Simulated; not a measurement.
Reactions of C$_{4}$H$_{7}$Ga, SMILES `C=C=[C](C)[GaH2]`.

Calculated with an electronic-structure code (gas phase, PBE0-D4/def2-TZVP geometries, no zero-point term in ΔE). CBS: MP2 limit from def2 TZ/QZ plus the TZ coupled-cluster correction, frozen cores. This one scheme is used for every species, atoms too. For atomizations the MP2-based limit and the directly extrapolated one differ by several kJ/mol either way, and by 10 to 25 for some Ge, Se and Sn compounds, so smaller differences from it don't rank the levels. DFT in def2-TZVPP. B3LYP here is the variant with VWN-RPA as its local correlation; programs differ in this. No spin–orbit coupling; open shells (•) take unrestricted orbitals. Spin–orbit coupling would lower the free atoms: a little for C; clearly for Ga. Bonds to Ga, Ge are less sure, by a few kJ/mol each and by 10 to 20 or more in all where they break to atoms, as the def2 sets lack core-valence functions. Scalar relativity is left out up to krypton. One conformer a species, not always the lowest. Close contacts that the SMILES don't draw, and that count in the energies: Ga···F 2.18 Å in `FCB[O][GaH2]`; O···B 1.68 Å in `BC(O)CO`; O···Ga 2.13 Å in `B[CH]([GaH2])CO`.

| reaction | MP2/CBS(def2) (kJ/mol) | B3LYP-D4 (kJ/mol) | PBE0-D4 (kJ/mol) | CCSD(T)/CBS(def2) (kJ/mol) |
| --- | --- | --- | --- | --- |
| `C=C=[C](C)[GaH2]` + `[SiH3][SiH2]SS` → `[SiH3][SiH2][S][GaH2]` + `C=C=C(C)S` | -95 | -89 | -93 | -93 |
| `C=C=[C](C)[GaH2]` → 4 C• + Ga• + 7 H• | 4617 | 4560 | 4594 | 4552 |
| `C=C=[C](C)[GaH2]` + `OBCF` → `FCB[O][GaH2]` + `C=C=CC` | -95 | -100 | -92 | -101 |
| `C=C=[C](C)[GaH2]` + `BC(O)CO` → `B[CH]([GaH2])CO` + `C=C=C(C)O` | -65 | -65 | -66 | -68 |
| `C=C=[C](C)[GaH2]` + `C[O][GeH2][O]C` → `C[O][GeH2][GaH2]` + `C=C=C(C)OC` | 118 | 91 | 85 | 103 |

Largest T1 diagnostic: 0.014, for `FCB[O][GaH2]`.

Wall-clock times of runs on species here (8 to 14 atoms): PBE0-D4/def2-TZVPP single point (13 runs), 1 to 7.5 s each on 2 to 4 threads, plus one NVIDIA H100 GPU for one of the runs; PBE0-D4/def2-TZVP vibrational analysis (10 runs), 53 s to 7.5 min each on 2 to 4 threads. They ran on various AMD EPYC, Arm Neoverse and Intel Xeon processors. The hosts and some GPUs were shared with other jobs. The program was a development build.
